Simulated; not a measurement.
Results of a calculation; reference values are marked as such.
The berkelium ion Bk3+, configuration [Rn] 5f8. Code: a radial shooting solver on a logarithmic mesh with Libxc functionals. Model: scalar-relativistic Kohn-Sham, HCTH/407, spin-unpolarised, spherical densities, point nucleus.

Unscreened Slater integrals over Kohn-Sham orbitals (hartree). Empty in this configuration: 7s.

\begin{tabular}{lr}
integral & value \\ \hline
F0(5f,5f) & 0.79323 \\
F2(5f,5f) & 0.39342 \\
F4(5f,5f) & 0.25652 \\
F6(5f,5f) & 0.18819 \\
F0(5f,6p) & 0.62925 \\
F2(5f,6p) & 0.27829 \\
G2(5f,6p) & 0.18131 \\
G4(5f,6p) & 0.13433 \\
F0(5f,6s) & 0.72521 \\
G3(5f,6s) & 0.22715 \\
F0(5f,5d) & 0.92409 \\
F2(5f,5d) & 0.44050 \\
F4(5f,5d) & 0.28464 \\
G1(5f,5d) & 0.52590 \\
G3(5f,5d) & 0.32530 \\
G5(5f,5d) & 0.23232 \\
F0(5f,7s) & 0.36991 \\
G3(5f,7s) & 0.024391 \\
F0(6p,6p) & 0.55703 \\
F2(6p,6p) & 0.30570 \\
F0(6p,6s) & 0.60890 \\
G1(6p,6s) & 0.37603 \\
F0(6p,5d) & 0.67994 \\
F2(6p,5d) & 0.22448 \\
G1(6p,5d) & 0.063906 \\
G3(6p,5d) & 0.061482 \\
F0(6p,7s) & 0.35458 \\
G1(6p,7s) & 0.041082 \\
F0(6s,6s) & 0.68688 \\
F0(6s,5d) & 0.80859 \\
G2(6s,5d) & 0.13853 \\
F0(6s,7s) & 0.36470 \\
G0(6s,7s) & 0.017334 \\
F0(5d,5d) & 1.1432 \\
F2(5d,5d) & 0.60496 \\
F4(5d,5d) & 0.41278 \\
F0(5d,7s) & 0.38169 \\
G2(5d,7s) & 0.015431 \\
F0(7s,7s) & 0.29659 \\
\end{tabular}

Derived for the open shells (J is the average intra-shell exchange parameter used in DFT+U). 5f: F4/F2 = 0.652, F6/F2 = 0.478, J = (286 F2 + 195 F4 + 250 F6)/6435 = 0.03257 hartree.

Cost: the calculation behind this took 0.36 s of wall time on one thread (processor not recorded).
